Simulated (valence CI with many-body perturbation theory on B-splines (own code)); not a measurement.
## Valence orbitals of Hs⁴⁺

Method: configuration interaction combined with many-body perturbation theory (CI+MBPT): four valence electrons over a frozen Dirac-Fock core [Rn] 5f14, a basis of 9 s, 9 p, 10 d, 8 f, 5 g, 3 h, 1 i functions for each j, with the one-electron correlation potential Σ1 (screened to all orders), the two-electron term Σ2, the three-electron term Σ3, Breit, model QED; selected single and double excitations, second order for the rest, scaled by the run's own slope (own B-spline code, finite nucleus).

No measured levels were compared; by estimate terms of the open shell hold to 2 to 4 % of their energy, and close levels can change places; different configurations can be misplaced against each other by 1,000 to 8,000 cm⁻¹. Core correlation moves these levels by up to 15000 cm⁻¹, and in measured spectra 5 to 20 % of such shifts remained as error; rates that hang on mixing are uncertain with them.

These are the spectroscopic orbitals of the CI (the correlating ones are not listed), shaped by the core and the other valence electrons. h is the expectation value of the core's Dirac-Fock operator, without the valence repulsion; Σ1 is computed up to l = 3 at one energy for each symmetry, that of its lowest orbital but kept below the first core excitation, so for empty shells it is not the orbital's own correlation shift; Breit and QED include the response of the core.

| Orbital | h (hartree) | Σ1 (cm⁻¹) | Breit (cm⁻¹) | QED (cm⁻¹) | ⟨r⟩ (bohr) |
| --- | --- | --- | --- | --- | --- |
| 7s1/2 | -2.9303 | -10928 | 417 | 463 | 2.338 |
| 8s1/2 | -1.6212 | -2574 | 133 | 141 | 4.441 |
| 9s1/2 | -1.0464 | -1148 | 65.6 | 70.0 | 7.032 |
| 7p1/2 | -2.5223 | -9065 | 558 | 49.6 | 2.652 |
| 8p1/2 | -1.4423 | -2429 | 194 | 17.3 | 4.929 |
| 9p1/2 | -0.95199 | -1154 | 98.6 | 9.1 | 7.662 |
| 7p3/2 | -2.2265 | -5442 | 152 | 45.8 | 3.060 |
| 8p3/2 | -1.3139 | -1697 | 59.0 | 17.8 | 5.445 |
| 9p3/2 | -0.88518 | -863 | 41.9 | 9.9 | 8.231 |
| 6d3/2 | -3.298 | -14096 | 256 | -161 | 1.715 |
| 7d3/2 | -1.6761 | -2348 | 72.5 | -24.3 | 3.987 |
| 8d3/2 | -1.0627 | -1016 | 36.6 | -11.0 | 6.659 |
| 6d5/2 | -3.1916 | -11725 | 18.8 | -102 | 1.795 |
| 7d5/2 | -1.6366 | -2147 | 22.5 | -14.5 | 4.098 |
| 8d5/2 | -1.0431 | -951 | 13.9 | -6.5 | 6.794 |
| 6f5/2 | -1.7488 | -4711 | -27.0 | -18.0 | 3.416 |
| 7f5/2 | -1.0996 | -2050 | -14.8 | -10.3 | 6.151 |
| 6f7/2 | -1.7415 | -4347 | -46.4 | -15.3 | 3.434 |
| 7f7/2 | -1.0945 | -1862 | -25.7 | -8.6 | 6.179 |
| 5g7/2 | -1.1185 |  | -1.8 | -0.4 | 5.380 |
| 5g9/2 | -1.1194 |  | -1.8 | -0.4 | 5.374 |

Among the shells of the start configuration 6d4, Σ1 is largest in size for 6d3/2, where it is 1.9 % of h.

Lowest root of each symmetry, sizes in configuration state functions:

| J | Parity | Roots | Reference | Variational | Second order | Change by selected CI (cm⁻¹) | Change by second order (cm⁻¹) |
| --- | --- | --- | --- | --- | --- | --- | --- |
| 0 | even | 7 | 32 | 21981 | 413090 | -6185 | -15 |
| 1 | even | 10 | 62 | 31731 | 1133188 | -5265 | -34 |
| 2 | even | 16 | 93 | 31059 | 1513724 | -5540 | -79 |
| 3 | even | 14 | 80 | 29742 | 1926598 | -6014 | -125 |
| 4 | even | 13 | 69 | 29603 | 2181744 | -6861 | -137 |
| 5 | even | 6 | 37 | 29546 | 1570688 | -7320 | -108 |
| 6 | even | 3 | 19 | 27774 | 1432384 | -7979 | -64 |
| 2 | odd | 1 | 86 | 18078 | 805286 | -5705 | -74 |

The calculation behind this took 7.2 min (wall time) on one thread of Intel Xeon at 2.3 GHz. The host was shared, so the time is rough.
